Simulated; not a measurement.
Species: Eu XXX. Configuration: [Ar] 3d10 4s2 4p4 (the NIST ground configuration).

Method: scalar-relativistic Kohn-Sham, r2SCAN, spin-unpolarised, spherical densities, finite nucleus; meta-GGA in the generalised Kohn-Sham scheme; Fermi nuclear charge, rms radius 5.1115 fm; computed with a radial shooting solver on a logarithmic mesh with Libxc functionals.

Energy parts (eV):
| part | energy |
|---|---|
| total | -283441.68 |
| kinetic | 304468.33 |
| electron-nucleus | -653704.10 |
| Hartree | 71351.14 |
| exchange-correlation | -5557.05 |

Orbitals (lengths in bohr, moments of r in powers of bohr; <r^-3> diverges for s and p1/2):
orbital,occ.,eigenvalue (eV),<r^2>,<r^-3>
1s,2,-49479.26,0.0006795,-
2s,2,-9007.961,0.01065,-
2p,6,-8137.671,0.008568,10810
3s,2,-2750.985,0.06929,-
3p,6,-2477.934,0.06902,2321
3d,10,-2119.642,0.05743,315.3
4s,2,-1218.815,0.2927,-
4p,4,-1117.590,0.3098,685.5

The highest occupied level is 4p at -1117.6 eV. The electron density at the nucleus is 6.063e+05 e/bohr^3 (large components only).

The calculation behind this needed 0.08 s (wall time) on one thread (processor not recorded).
